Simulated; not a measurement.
Q: The mean radii <r> (bohr) of the occupied orbitals of an atom or ion are listed with their occupations. Method: scalar-relativistic Kohn-Sham, PBE, spin-polarised, spherical densities, finite nucleus; Fermi nuclear charge, rms radius of each element as measured or else 0.836 A^(1/3) + 0.57 fm; computed with a radial shooting solver on a logarithmic mesh with Libxc functionals.

orbital  occ.      <r>
1s up       1  0.01240
1s down     1  0.01240
2s up       1  0.05199
2s down     1  0.05199
2p up       3  0.04935
2p down     3  0.04935
3s up       1   0.1343
3s down     1   0.1343
3p up       3   0.1400
3p down     3   0.1400
3d up       5   0.1278
3d down     5   0.1278
4s up       1   0.2889
4s down     1   0.2890
4p up       3   0.3140
4p down     3   0.3140
4d up       5   0.3247
4d down     5   0.3246
4f up       7   0.3156
4f down     7   0.3156
5s up       1   0.5899
5s down     1   0.5891
5p up       3   0.6676
5p down     3   0.6665
5d up       5   0.7738
5d down     5   0.7726
6s up       1    1.300
6s down     1    1.307
6p up       3    1.649
6p down     3    1.663
5f up       7    1.183
7s up       1    3.547
5f down     3    1.208

Name the element and its charge. Open shells, if any, are filled with parallel spins first.

A: Z = 98, californium, charge +1: Cf+ in [Rn] 5f10 7s1. The 1s radius gives Z: for a bare nucleus <r> = (2 gamma + 1)/(2Z) with gamma = sqrt(1 - (Z/c)^2), 0.01223 bohr for Z = 98, and screening makes it slightly larger (0.01240 here). The occupations add up to 97, and the charge is Z minus that.

Timing: the calculation behind this took 0.42 s of wall time on one thread (processor not recorded).
